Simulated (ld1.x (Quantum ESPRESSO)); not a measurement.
Configuration tests for Ga (TM)

ld1.x (Quantum ESPRESSO) 7.5 input, shortened:

```
&input
   title='Ga', zed=31., rel=0, dft='PZ', iswitch=3,
   config='[Ar] 3d10 4s2 4p1'
 /
 &inputp
   pseudotype=2, tm=.true., lloc=2,
   nlcc=.false.
 /
3
4S  1  0   2.00   0.00  1.68  1.68  0.0
4P  2  1   1.00   0.00  2.18  2.18  0.0
3D  3  2  10.00   0.00  0.76  0.76  0.0
 &test
   configts(1)='3d10 4s2 4p1'
 /
```

Energies are relative to the spin-unpolarised reference configuration 3d10 4s2 4p1; without spin polarisation the order of configurations can differ from experiment. Spin-polarised rows fill each open shell by Hund’s rule, majority spin first. Not all tests gave a result: 1 of 9 tests not solved or not reliable. Left out of the table: 3d10 4s1 4p0 (solver errors, printed error -1.4 eV).

```tsv
valence configuration	charge	ΔE all-electron (eV)	error AE − PS (meV)
3d10 4s2 4p0	+1	5.920	+1.3
3d10 4s0 4p0	+3	58.119	+13
3d10 4s2 4p0.5	+0.5	2.137	+0.2
3d10 4s2 4p1.3	-0.3	-0.587	0.0
3d9 4s0 4p0	+4	122.770	+163
3d10 4s0 4p3	0	12.925	+4.0
3d10 4s2 4p1 (spin-polarised)	0	-0.133	+1.4
3d10 4s1 4p0 (spin-polarised)	+2	26.743	+24
```

Levels in the configuration 3d10 4s2 4p1 (spin-polarised):

```json
{"level": "3d up", "all-electron (eV)": "-19.993", "pseudo (eV)": "-19.984"}
{"level": "4s up", "all-electron (eV)": "-9.136", "pseudo (eV)": "-9.142"}
{"level": "4p up", "all-electron (eV)": "-2.982", "pseudo (eV)": "-2.984"}
{"level": "3d down", "all-electron (eV)": "-19.929", "pseudo (eV)": "-19.934"}
{"level": "4s down", "all-electron (eV)": "-8.599", "pseudo (eV)": "-8.590"}
```

These tests converged, but a pseudo level misses the all-electron one widely, so the file describes the atom poorly there or has found another state: 3d9 4s0 4p0: empty 4s by 13.3 eV.

Note: ghost states, extra bound levels that the all-electron valence spectrum of the same l lacks: s at -768.9 eV, p at -333.2 eV. A true bound ghost makes a file unfit for plane-wave use.

The run behind this took 1.5 s (wall time) on one thread (processor not recorded).
